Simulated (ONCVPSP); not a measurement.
Configuration tests for lutetium (Lu) (ONCV)

ONCVPSP 4.0.1 input, shortened (lines: element, Z, core and valence counts, functional; n l f; lmax; l rc ep ncon nbas qcut; lloc lpopt rc5 dvloc0; l nproj debl; icmod fcfact rcfact), PBEsol, fully relativistic:

```
  Lu 71.00    9    5  -116133      upf
    1    0    2.00
    2    0    2.00
    2    1    6.00
    3    0    2.00
    3    1    6.00
    3    2   10.00
    4    0    2.00
    4    1    6.00
    4    2   10.00
    4    3   14.00
    5    0    2.00
    5    1    6.00
    5    2    2.00
    6    0    1.00
    3
    0    1.95    0.00    3    6    6.40
    1    1.85    0.00    4    7    7.90
    2    2.75    0.00    3    8    5.70
    3    0.75    0.00    3    7   26.30
    4    5    0.75    4.00
    0    2    2.00
    1    1    3.60
    2    2    1.10
    3    3    2.60
    3    4.00    1.45
```

Open shells are filled in proportion to 2j + 1.

Energies are relative to the spin-unpolarised reference configuration 4f14 5s2 5p6 5d2 6s1; without spin polarisation the order of configurations can differ from experiment. Not all tests gave a result: 1 of 4 tests not solved or not reliable.

| valence configuration | charge | ΔE all-electron (eV) | error AE − PS (meV) |
| --- | --- | --- | --- |
| 4f14 5s2 5p6 5d1 6s2 | 0 | -3.003 | -0.6 |
| 4f14 5s2 5p6 5d1 6s1 | +1 | 4.390 | +1.4 |
| 4f13 5s2 5p6 5d1 6s2 | +1 | 14.467 | -93 |

Levels in the configuration 4f14 5s2 5p6 5d1 6s2:

| level | all-electron (eV) | pseudo (eV) |
| --- | --- | --- |
| 4f j=7/2 | -8.948 | -8.874 |
| 4f j=5/2 | -10.471 | -10.381 |
| 5s j=1/2 | -60.949 | -60.913 |
| 5p j=3/2 | -29.721 | -29.719 |
| 5p j=1/2 | -36.625 | -36.615 |
| 5d j=5/2 | -1.648 | -1.650 |
| 5d j=3/2 | -1.969 | -1.970 |
| 6s j=1/2 | -4.677 | -4.676 |

Note: ghosts flagged at negative energy: s at -301.9 eV, p3/2 at -104.6 eV, p1/2 at -67.9 eV; GHOST(+) flagged for d5/2 at 20.6 eV, d3/2 at 69.7 eV. A true bound ghost makes a file unfit for plane-wave use.

The ONCVPSP run behind this took 8.3 s (wall time) on one thread (processor not recorded).
